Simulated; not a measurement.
A short molecular-dynamics run on ZrCp*Br3 (C₁₀H₁₅Br₃Zr).

```yaml
crystal:
  periodic: [false, false, false]
  atoms:
    - {symbol: Zr, position_ang: [0.000256, -0.009617, -1.872355]}
    - {symbol: C, position_ang: [-1.524938, -2.239159, 0.499877]}
    - {symbol: C, position_ang: [-0.687470, -1.008669, 0.324286]}
    - {symbol: C, position_ang: [0.749490, -0.963417, 0.312879]}
    - {symbol: C, position_ang: [1.662358, -2.153114, 0.361438]}
    - {symbol: C, position_ang: [1.151754, 0.417088, 0.316034]}
    - {symbol: C, position_ang: [2.554287, 0.931625, 0.445736]}
    - {symbol: C, position_ang: [-0.037016, 1.225552, 0.311240]}
    - {symbol: C, position_ang: [-0.074194, 2.720013, 0.430105]}
    - {symbol: C, position_ang: [-1.173263, 0.344304, 0.306945]}
    - {symbol: C, position_ang: [-2.615171, 0.756086, 0.353742]}
    - {symbol: H, position_ang: [-1.672634, -2.441260, 1.583257]}
    - {symbol: H, position_ang: [-1.049942, -3.132939, 0.053180]}
    - {symbol: H, position_ang: [-2.525072, -2.131862, 0.039049]}
    - {symbol: H, position_ang: [2.652758, -1.927581, -0.077240]}
    - {symbol: H, position_ang: [1.240988, -3.017679, -0.187897]}
    - {symbol: H, position_ang: [1.825033, -2.479083, 1.411681]}
    - {symbol: H, position_ang: [2.690440, 1.902608, -0.068281]}
    - {symbol: H, position_ang: [2.805396, 1.086032, 1.517712]}
    - {symbol: H, position_ang: [3.294125, 0.226542, 0.023073]}
    - {symbol: H, position_ang: [0.781615, 3.199481, -0.083132]}
    - {symbol: H, position_ang: [-0.027693, 3.018626, 1.500006]}
    - {symbol: H, position_ang: [-0.999699, 3.146027, -0.000135]}
    - {symbol: H, position_ang: [-2.770140, 1.757149, -0.091165]}
    - {symbol: H, position_ang: [-2.976842, 0.793783, 1.404240]}
    - {symbol: H, position_ang: [-3.264865, 0.042917, -0.190367]}
    - {symbol: Br, position_ang: [2.321959, -0.161255, -2.870404]}
    - {symbol: Br, position_ang: [-1.063091, 2.054761, -2.881397]}
    - {symbol: Br, position_ang: [-1.268419, -1.956970, -2.872114]}
basis:
  gaussian: {orbitals: def2-SVP}
hamiltonian: {xc: {name: r2SCAN}}
md: {timestep: 1 fs, n_steps: 15, ensemble: nve, temperature: 1000, initial_velocities: maxwell_boltzmann, seed: 713}
scf: {omitted_lower_state_checks: [starts]}
```

```sh
$ dft run in.yaml --threads 2 --pin off --events-out ev --progress --plain --max-ram 32768MiB --backend cuda --devices 0, --max-vram 18GiB
```

```csv
step,time (fs),potential energy (eV),kinetic (eV),T (K),conserved (eV)
0,0.0,-222003.6591,3.4900,1000,-222000.1691
1,1.0,-222003.3028,3.1613,906,-222000.1415
2,2.0,-222002.5995,2.4990,716,-222000.1004
3,3.0,-222002.1535,2.0654,592,-222000.0881
4,4.0,-222002.1574,2.0480,587,-222000.1094
5,5.0,-222002.3087,2.1779,624,-222000.1308
6,6.0,-222002.2666,2.1257,609,-222000.1408
7,7.0,-222001.9032,1.7775,509,-222000.1257
8,8.0,-222001.5317,1.4545,417,-222000.0772
9,9.0,-222001.8247,1.7320,496,-222000.0927
10,10.0,-222002.5573,2.4037,689,-222000.1536
11,11.0,-222002.8582,2.6987,773,-222000.1595
12,12.0,-222002.5604,2.4309,697,-222000.1295
13,13.0,-222002.0939,1.9962,572,-222000.0977
14,14.0,-222001.9241,1.8263,523,-222000.0978
15,15.0,-222002.0644,1.9446,557,-222000.1198
```

Velocities are drawn at the set temperature; a run this short doesn't reach equilibrium.

In the def2 sets Zr takes a core potential; there is no spin–orbit coupling.

Frames (Å, forces in eV/Å):

```xyz
29
time=0.0 fs
Zr    0.000   -0.010   -1.872   -0.004   -0.008    0.020
C    -1.525   -2.239    0.500   -0.096   -0.141    0.014
C    -0.687   -1.009    0.324    0.085    0.125    0.013
C     0.749   -0.963    0.313   -0.096    0.125    0.002
C     1.662   -2.153    0.361    0.099   -0.130    0.005
C     1.152    0.417    0.316   -0.144   -0.045    0.010
C     2.554    0.932    0.446    0.158    0.055    0.010
C    -0.037    1.226    0.311    0.011   -0.150    0.010
C    -0.074    2.720    0.430   -0.007    0.167    0.009
C    -1.173    0.344    0.307    0.150   -0.044    0.003
C    -2.615    0.756    0.354   -0.157    0.045    0.005
H    -1.673   -2.441    1.583    0.037    0.052   -0.225
H    -1.050   -3.133    0.053   -0.101    0.202    0.094
H    -2.525   -2.132    0.039    0.223   -0.018    0.097
H     2.653   -1.928   -0.077   -0.216   -0.041    0.092
H     1.241   -3.018   -0.188    0.085    0.185    0.112
H     1.825   -2.479    1.412   -0.036    0.073   -0.215
H     2.690    1.903   -0.068   -0.034   -0.212    0.104
H     2.805    1.086    1.518   -0.062   -0.036   -0.221
H     3.294    0.227    0.023   -0.170    0.151    0.094
H     0.782    3.199   -0.083   -0.185   -0.109    0.104
H    -0.028    3.019    1.500   -0.010   -0.072   -0.221
H    -1.000    3.146    0.000    0.202   -0.102    0.096
H    -2.770    1.757   -0.091    0.042   -0.216    0.095
H    -2.977    0.794    1.404    0.081   -0.009   -0.216
H    -3.265    0.043   -0.190    0.141    0.148    0.111
Br    2.322   -0.161   -2.870   -0.012    0.003   -0.001
Br   -1.063    2.055   -2.881    0.007   -0.010   -0.001
Br   -1.268   -1.957   -2.872    0.008    0.013   -0.001
29
time=2.0 fs
Zr   -0.007   -0.012   -1.878    0.199    0.058    0.178
C    -1.527   -2.229    0.530   -1.855    2.344   -2.954
C    -0.696   -0.991    0.317    0.673    0.064   -0.046
C     0.762   -0.955    0.318   -0.725    0.001   -0.471
C     1.654   -2.180    0.349    0.162    1.602    1.845
C     1.162    0.427    0.300    0.381   -0.654    0.333
C     2.563    0.942    0.456   -0.207   -1.379   -0.701
C    -0.014    1.213    0.308   -1.139    1.376    0.310
C    -0.087    2.716    0.458   -2.822    0.647    0.205
C    -1.174    0.368    0.318    1.113   -0.884   -0.220
C    -2.605    0.736    0.357   -0.237    1.959   -1.501
H    -1.576   -2.379    1.554   -0.775   -0.441    2.598
H    -1.075   -3.070    0.118    1.207   -1.878   -0.954
H    -2.557   -2.185   -0.033    1.580    0.099    1.405
H     2.675   -1.909   -0.021   -0.655   -0.574   -0.013
H     1.149   -2.989   -0.167    0.271   -0.571   -0.266
H     1.743   -2.408    1.472    0.098   -0.236   -1.303
H     2.694    1.911    0.035    0.147    1.088   -0.744
H     2.842    1.038    1.482    0.069    0.025    1.397
H     3.304    0.249    0.019   -0.154    0.200   -0.135
H     0.714    3.199   -0.029    1.242    0.715   -1.239
H     0.086    3.075    1.526   -0.748   -0.610   -0.753
H    -1.129    3.191   -0.027    2.718   -1.242    1.495
H    -2.775    1.836   -0.062    0.110   -2.291    0.708
H    -2.937    0.711    1.379   -0.457    0.136    0.980
H    -3.200   -0.024   -0.186   -0.040    0.481   -0.058
Br    2.319   -0.161   -2.869   -0.029    0.000   -0.009
Br   -1.060    2.047   -2.883   -0.048    0.084   -0.049
Br   -1.264   -1.951   -2.877   -0.081   -0.120   -0.038
29
time=4.0 fs
Zr   -0.015   -0.014   -1.883    0.410    0.124    0.345
C    -1.535   -2.212    0.551   -0.878    1.321   -2.253
C    -0.703   -0.972    0.310    1.124   -0.132   -0.028
C     0.772   -0.947    0.321   -1.157   -0.152   -0.886
C     1.646   -2.203    0.343   -0.652    2.392    2.364
C     1.174    0.434    0.284    0.715   -1.048    0.612
C     2.571    0.949    0.465   -0.130   -0.790   -0.403
C     0.005    1.204    0.306   -1.997    2.529    0.550
C    -0.108    2.713    0.487   -1.635    1.039   -0.392
C    -1.172    0.390    0.328    1.834   -1.494   -0.449
C    -2.595    0.723    0.357   -0.411    2.011   -0.742
H    -1.507   -2.332    1.611   -1.019   -0.329    1.280
H    -1.058   -3.071    0.151    0.936   -1.159   -0.532
H    -2.532   -2.234   -0.053    1.202    0.350    1.666
H     2.674   -1.912    0.035   -0.467   -0.801   -0.308
H     1.068   -2.981   -0.156    0.664   -0.571   -0.231
H     1.664   -2.347    1.484    0.313   -0.690   -1.323
H     2.702    1.956    0.112    0.089    0.687   -0.647
H     2.881    0.990    1.496   -0.169   -0.084    1.143
H     3.308    0.280    0.010    0.073    0.080   -0.415
H     0.688    3.223   -0.018    0.697    0.390   -1.202
H     0.172    3.109    1.525   -1.189   -0.847   -0.610
H    -1.159    3.191    0.001    2.810   -1.305    1.684
H    -2.776    1.831   -0.007   -0.054   -2.267    0.485
H    -2.913    0.633    1.388   -0.479    0.208    0.728
H    -3.136   -0.074   -0.184   -0.298    0.603   -0.244
Br    2.317   -0.161   -2.867   -0.043   -0.004   -0.020
Br   -1.057    2.039   -2.884   -0.113    0.193   -0.092
Br   -1.260   -1.946   -2.882   -0.175   -0.255   -0.081
29
time=6.0 fs
Zr   -0.023   -0.017   -1.888    0.619    0.182    0.506
C    -1.545   -2.191    0.566    2.512   -0.919    0.459
C    -0.706   -0.955    0.302    1.385   -0.491    0.107
C     0.778   -0.939    0.322   -1.332   -0.311   -1.197
C     1.635   -2.218    0.343   -1.950    2.266    1.418
C     1.188    0.438    0.271    0.582   -1.055    0.811
C     2.578    0.953    0.473    0.491    0.680    0.648
C     0.018    1.204    0.306   -2.224    3.021    0.680
C    -0.133    2.715    0.514    2.035    0.846   -1.398
C    -1.163    0.406    0.336    2.028   -1.754   -0.626
C    -2.587    0.715    0.354   -0.356   -0.290    1.504
H    -1.478   -2.297    1.715   -1.151   -0.124   -1.491
H    -1.008   -3.114    0.164   -0.246    0.908    0.494
H    -2.466   -2.271   -0.013   -0.762    0.428    0.660
H     2.656   -1.944    0.079    0.215   -0.683   -0.613
H     1.013   -2.993   -0.152    1.149   -0.091    0.034
H     1.598   -2.312    1.449    0.446   -1.078   -0.146
H     2.713    2.025    0.166   -0.123   -0.811   -0.138
H     2.913    0.940    1.549   -0.643   -0.080   -0.433
H     3.315    0.313   -0.015    0.204    0.044   -0.479
H     0.687    3.261   -0.052   -0.752   -0.550   -0.205
H     0.213    3.111    1.503   -1.104   -0.670    0.111
H    -1.087    3.143    0.091    0.673   -0.412    0.830
H    -2.780    1.745    0.064   -0.544    0.082   -0.370
H    -2.906    0.564    1.422   -0.142    0.341   -0.516
H    -3.084   -0.101   -0.191   -0.508    0.602   -0.351
Br    2.314   -0.161   -2.865   -0.055   -0.007   -0.032
Br   -1.054    2.031   -2.885   -0.182    0.309   -0.134
Br   -1.256   -1.940   -2.887   -0.266   -0.383   -0.130
29
time=8.0 fs
Zr   -0.030   -0.019   -1.892    0.807    0.231    0.641
C    -1.547   -2.173    0.582    4.935   -1.438    2.077
C    -0.704   -0.939    0.295    1.447   -0.922    0.277
C     0.781   -0.932    0.319   -1.212   -0.438   -1.341
C     1.619   -2.225    0.349   -2.224    2.111   -0.006
C     1.204    0.439    0.260    0.013   -0.671    0.924
C     2.587    0.959    0.482    0.964    0.870    0.949
C     0.023    1.213    0.308   -1.785    2.785    0.698
C    -0.152    2.718    0.538    7.807   -1.556   -0.904
C    -1.148    0.417    0.343    1.577   -1.603   -0.733
C    -2.579    0.706    0.356    0.241   -3.318    2.881
H    -1.491   -2.268    1.767   -1.008   -0.057   -2.251
H    -0.965   -3.125    0.195   -0.801    1.624    0.787
H    -2.429   -2.291    0.052   -2.642    0.267   -0.591
H     2.646   -2.003    0.100    0.504   -0.476   -0.653
H     1.001   -3.010   -0.148    1.139    0.106    0.059
H     1.548   -2.317    1.410    0.429   -1.243    1.381
H     2.720    2.065    0.213   -0.235   -1.392    0.067
H     2.921    0.887    1.588   -0.747    0.037   -1.257
H     3.329    0.349   -0.057    0.018    0.229   -0.191
H     0.660    3.279   -0.094   -1.264   -0.839    0.434
H     0.214    3.089    1.485   -0.547   -0.230    1.137
H    -1.000    3.084    0.209   -5.038    1.946   -1.394
H    -2.806    1.667    0.121   -1.171    3.174   -1.166
H    -2.906    0.507    1.438    0.031    0.395   -1.058
H    -3.050   -0.104   -0.211   -0.586    0.497   -0.359
Br    2.311   -0.161   -2.864   -0.065   -0.009   -0.049
Br   -1.051    2.023   -2.887   -0.242    0.420   -0.177
Br   -1.252   -1.935   -2.892   -0.345   -0.498   -0.183
29
time=10.0 fs
Zr   -0.037   -0.021   -1.897    0.968    0.272    0.743
C    -1.535   -2.159    0.603    2.456   -1.000    0.394
C    -0.698   -0.925    0.289    1.360   -1.254    0.435
C     0.779   -0.926    0.311   -0.821   -0.519   -1.253
C     1.596   -2.226    0.354   -1.021    1.998    0.282
C     1.220    0.438    0.252   -0.701   -0.095    0.937
C     2.600    0.968    0.494    0.833   -0.204    0.264
C     0.024    1.231    0.312   -0.905    1.792    0.612
C    -0.148    2.717    0.557    4.004   -0.496   -2.277
C    -1.129    0.423    0.347    0.687   -1.162   -0.757
C    -2.572    0.688    0.366   -0.295   -0.620    1.585
H    -1.543   -2.240    1.737   -0.608   -0.030   -1.029
H    -0.951   -3.077    0.254   -0.558    0.916    0.442
H    -2.482   -2.300    0.100   -0.717    0.486    0.085
H     2.652   -2.079    0.097   -0.127   -0.259   -0.334
H     1.030   -3.023   -0.143    0.530   -0.150   -0.242
H     1.515   -2.369    1.418    0.436   -0.985    1.007
H     2.719    2.055    0.262   -0.199   -0.625   -0.022
H     2.901    0.835    1.582   -0.400    0.091   -0.868
H     3.344    0.393   -0.106   -0.219    0.369    0.214
H     0.587    3.266   -0.121   -0.730   -0.366    0.410
H     0.193    3.057    1.509   -0.059    0.023    1.461
H    -1.079    3.087    0.284   -2.222    0.645   -0.311
H    -2.872    1.692    0.138   -0.315    0.720   -0.473
H    -2.905    0.465    1.416   -0.103    0.229   -0.486
H    -3.039   -0.089   -0.245   -0.505    0.309   -0.292
Br    2.308   -0.161   -2.862   -0.070   -0.011   -0.068
Br   -1.049    2.015   -2.888   -0.290    0.525   -0.224
Br   -1.248   -1.930   -2.897   -0.409   -0.601   -0.233
29
time=12.0 fs
Zr   -0.043   -0.023   -1.901    1.105    0.304    0.804
C    -1.514   -2.148    0.626   -1.240    0.939   -2.281
C    -0.688   -0.916    0.284    1.068   -1.456    0.615
C     0.775   -0.922    0.300   -0.269   -0.522   -0.968
C     1.569   -2.220    0.361    0.364    1.108    1.586
C     1.234    0.437    0.247   -1.269    0.482    0.858
C     2.614    0.976    0.507   -0.008   -1.668   -1.117
C     0.021    1.255    0.318    0.030    0.353    0.415
C    -0.131    2.714    0.570   -1.913    0.951   -0.872
C    -1.107    0.425    0.349   -0.426   -0.623   -0.676
C    -2.565    0.667    0.382   -0.966    2.152   -0.711
H    -1.618   -2.214    1.673   -0.324    0.005    1.857
H    -0.956   -2.999    0.329    0.622   -1.301   -0.429
H    -2.563   -2.291    0.150    1.586    0.655    0.559
H     2.653   -2.165    0.081   -0.796    0.166    0.067
H     1.080   -3.042   -0.147   -0.159   -0.320   -0.482
H     1.498   -2.458    1.462    0.431   -0.270   -0.647
H     2.709    2.024    0.310   -0.095    1.008   -0.202
H     2.867    0.786    1.545    0.244   -0.067    0.556
H     3.351    0.451   -0.147   -0.181    0.232    0.409
H     0.488    3.242   -0.134    0.594    0.804   -0.436
H     0.169    3.024    1.584   -0.086   -0.143    0.061
H    -1.243    3.117    0.345    2.378   -1.060    0.630
H    -2.950    1.747    0.137    0.853   -1.831    0.270
H    -2.908    0.431    1.378   -0.471   -0.102    0.787
H    -3.047   -0.062   -0.290   -0.206    0.281   -0.020
Br    2.306   -0.161   -2.861   -0.074   -0.012   -0.085
Br   -1.046    2.008   -2.889   -0.331    0.624   -0.266
Br   -1.244   -1.925   -2.902   -0.461   -0.690   -0.280
29
time=15.0 fs
Zr   -0.052   -0.026   -1.907    1.300    0.324    0.868
C    -1.492   -2.125    0.648   -1.892    0.818   -0.625
C    -0.666   -0.911    0.281    0.310   -1.363    0.856
C     0.767   -0.919    0.277    0.604   -0.349   -0.355
C     1.532   -2.207    0.380    0.891   -1.588    1.241
C     1.246    0.438    0.244   -1.635    1.059    0.662
C     2.635    0.978    0.519   -1.085   -0.849   -1.346
C     0.018    1.291    0.329    1.089   -1.760    0.003
C    -0.118    2.716    0.587   -3.344    1.790    1.004
C    -1.078    0.425    0.348   -1.895    0.006   -0.478
C    -2.560    0.649    0.400   -1.210    1.838   -1.215
H    -1.749   -2.172    1.705    0.570    0.265    0.799
H    -0.914   -2.984    0.408    0.294   -1.299   -0.326
H    -2.570   -2.233    0.255    1.633    0.355   -0.385
H     2.602   -2.276    0.065   -0.385    0.914    0.272
H     1.141   -3.085   -0.182   -0.522    0.601   -0.035
H     1.501   -2.601    1.475    0.114    0.716   -1.344
H     2.688    2.049    0.371   -0.139    0.597    0.136
H     2.838    0.706    1.539    0.657   -0.060    0.864
H     3.353    0.549   -0.183    0.365   -0.308    0.103
H     0.386    3.269   -0.188    0.760    0.990   -0.017
H     0.127    2.966    1.685    0.158   -0.037   -1.564
H    -1.320    3.087    0.475    3.174   -1.160    0.236
H    -3.002    1.702    0.155    1.194   -1.431    0.478
H    -2.947    0.372    1.377   -0.234   -0.153    0.500
H    -3.069   -0.002   -0.353    0.244    0.127    0.441
Br    2.301   -0.161   -2.858   -0.078   -0.012   -0.105
Br   -1.043    1.997   -2.892   -0.403    0.783   -0.324
Br   -1.239   -1.918   -2.910   -0.537   -0.813   -0.344
```

It took 1.8 min on 2 threads of AMD EPYC 7R13 on a shared host and a share (18 GiB) of an NVIDIA H100 80GB HBM3, peak host memory 1.1 GiB.
